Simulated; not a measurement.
Initial-state core-level shifts of neutral californium when its valence configuration changes from [Rn] 5f10 7s2. All-electron calculation, Dirac Kohn-Sham, PBE, spin-unpolarised, spherical densities, finite nucleus; open shells fill j = l - 1/2 first; Fermi nuclear charge, rms radius 5.84 fm (estimated from 0.836 A^(1/3) + 0.57 fm). Program: a radial shooting solver on a logarithmic mesh with Libxc functionals. Shifts are changes of the shell-averaged eigenvalues in eV (positive: less bound); the change of the density at the nucleus, which sets a Mossbauer isomer shift, is in e/bohr^3, on a base of 1.028e+07.

valence               3d       4d       5d       6s  density at nucleus
5f9 7s2 7p1       -7.464   -7.456   -7.181   -5.908                +298
5f8 7s2 7p2      -15.739  -15.680  -14.933  -11.956                +656
5f10 6d1 7s1      +0.344   +0.344   +0.381   +0.450                -219
5f9 6d1 7s2       -5.173   -5.166   -4.850   -3.510                +206
5f10 7s1 7p1      -1.236   -1.239   -1.250   -1.295                -183
5f9.5 6d0.5 7s2   -2.559   -2.559   -2.422   -1.798                +101
5f11 7p1          +3.408   +3.424   +3.292   +2.402                -516

Run times: 8 timed runs behind this took 0.19 to 0.51 s of wall time each (median 0.2 s), on one thread (processor not recorded).
